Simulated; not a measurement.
```xyz
10

C    -0.0324    0.7925    1.0845
C     0.1612   -0.5480    0.3869
Ga   -0.0854   -0.4954   -1.5451
F    -0.4969    0.9469   -2.4469
F     0.0703   -1.8675   -2.6183
H     0.1194    0.6913    2.1623
H    -1.0369    1.1905    0.9293
H     0.6706    1.5448    0.7220
H     1.1634   -0.9515    0.5593
H    -0.5332   -1.3037    0.7660
```

Charge 0, multiplicity 1.

List the PBE/def2-TZVPP orbital energies in eV. (Best estimate.)

Computed: Occupied: -10094.13, -1233.96, -1093.71, -1093.56, -1093.55, -658.83, -658.83, -269.79, -269.30, -143.91, -98.59, -98.27, -98.21, -28.13, -27.99, -20.63, -20.51, -20.47, -20.38, -20.15, -19.17, -15.67, -11.74, -11.46, -10.73, -10.00, -9.58, -9.24, -9.04, -8.96, -8.75, -8.54, -7.56. Lowest empty: -1.66, -1.49, 0.19, 0.77, 1.56, 1.97, 2.16, 2.59.
